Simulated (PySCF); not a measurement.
Functional benchmark on one molecule

Molecule: `O=Cc1ccsc1`, C5H4OS.

Bonds (- single, = double, # triple, : aromatic): O1=C2 1.206 Å, C2-C3 1.471 Å, C3:C4 1.429 Å, C4:C5 1.367 Å, C5:S6 1.722 Å, S6:C7 1.702 Å, C7:C3 1.379 Å. C2 carries H8; C4 carries H9; C5 carries H10; C7 carries H11.

Geometry PBE0-D3(BJ)/def2-SVP throughout; GIAO in PySCF 2.14.0 with density-fitted response routines, gas phase, one conformer, non-relativistic; equivalent atoms averaged; basis pcSseg-1.

Reference values (estimated from measurements, as parent shift plus tabulated substituent increments; solution, not stated per compound (mostly CDCl3 or CCl4); Pretsch, Buehlmann, Badertscher, Structure Determination of Organic Compounds, 4th ed. (2009)): δ(H11) = 8.12 ppm, δ(H9) = 7.53 ppm, δ(H10) = 7.37 ppm. Computed shifts are taken against TMS, calculated as an isolated molecule at each level.

How do the functionals HF, BP86, KT2, PBE0, mPW1PW91, B97-2, BHandHLYP, CAM-B3LYP, LC-wPBE perform against the reference? Times are CPU seconds on shared hosts with different chips, so compare them loosely.

## Answers


| functional | kind | H11 | H9 | H10 | mean abs. error H | core-s |
| --- | --- | --- | --- | --- | --- | --- |
| HF | Hartree–Fock | 8.79 | 7.50 | 7.30 | 0.26 | 4.7 |
| BP86 | GGA | 8.02 | 7.32 | 7.07 | 0.20 | 16 |
| KT2 | GGA | 7.95 | 7.20 | 6.97 | 0.30 | 16 |
| PBE0 | global hybrid | 8.26 | 7.43 | 7.21 | 0.13 | 22 |
| mPW1PW91 | global hybrid | 8.26 | 7.42 | 7.20 | 0.14 | 11 |
| B97-2 | global hybrid | 8.21 | 7.37 | 7.15 | 0.16 | 9.4 |
| BHandHLYP | global hybrid | 8.42 | 7.39 | 7.21 | 0.20 | 9.1 |
| CAM-B3LYP | range-separated hybrid | 8.28 | 7.36 | 7.19 | 0.17 | 13 |
| LC-wPBE | range-separated hybrid | 8.40 | 7.50 | 7.34 | 0.11 | 23 |

For $^{1}$H the closest is LC-wPBE (0.11 ppm, with PBE0, mPW1PW91 practically level) and the furthest KT2 (0.30 ppm). One molecule is a small sample, and vibrational and solvent effects are absent from the calculation.
